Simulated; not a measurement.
Problem. All-electron atom: Fl in [Rn] 5f14 6d10 7s2 7p2 (a chosen configuration; the ground configuration is not known). Method: scalar-relativistic Kohn-Sham, LDA (Slater exchange, Perdew-Wang correlation), spin-polarised, spherical densities, finite nucleus; open shells are filled with parallel spins first (spin-orbit coupling, left out, can overturn this in heavy ions); Fermi nuclear charge, rms radius 6.1 fm (estimated from 0.836 A^(1/3) + 0.57 fm); hard spherical wall at 3 bohr; computed with a radial shooting solver on a logarithmic mesh with Libxc functionals. Some entries of the table are withheld. Estimate them.

orbital  occ.  eigenvalue (Ry)  r(max) (bohr)
1s up       1        -14821.56       0.005014
1s down     1        -14821.55       0.005014
2s up       1        -3043.451        0.03310
2s down     1        -3043.447        0.03310
2p up       3        -2256.667        0.03108
2p down     3        -2256.663        0.03108
3s up       1        -818.1783        0.09622
3s down     1        -818.1749        0.09622
3p up       3        -608.8699         0.1055
3p down     3        -608.8665         0.1055
3d up       5        -486.3771        0.08758
3d down     5        -486.3739        0.08758
4s up       1        -234.6792         0.2135
4s down     1        -234.6748         0.2135
4p up       3        -167.0126         0.2407
4p down     3        -167.0079         0.2407
4d up       5        -120.4838         0.2437
4d down     5        -120.4790         0.2437
4f up       7        -77.91110         0.2048
4f down     7        -77.90651         0.2048
5s up       1        -60.91547         0.4241
5s down     1        -60.90745         0.4241
5p up       3        -38.22560         0.4889
5p down     3        -38.21728         0.4889
5d up       5        -21.16219         0.5373
5d down     5        -21.15206         0.5373
6s up       1        -10.44845         0.8357
6s down     1        -10.42795         0.8356
5f up       7         -5.66051         0.5893
5f down     7         -5.64706         0.5892
6p up       3         -4.29255          1.020
6p down     3         -4.26851          1.020
6d up       5          0.06626          1.316
6d down     5          0.11401          1.310
7s up       1              (1)          1.812
7s down     1              (2)          1.802
7p up       2          2.27874          2.083
7p down     0          2.38269          2.079
6f up       0          3.31599          1.909
6f down     0          3.40449          1.895
7d up       0              (3)          2.278
7d down     0              (4)          2.276

Solution. 
(1) 7s up eigenvalue (Ry): 0.36134
(2) 7s down eigenvalue (Ry): 0.44759
(3) 7d up eigenvalue (Ry): 4.87737
(4) 7d down eigenvalue (Ry): 4.96921

Time and hardware: the calculation behind this took 0.27 s of wall time on one thread (processor not recorded).
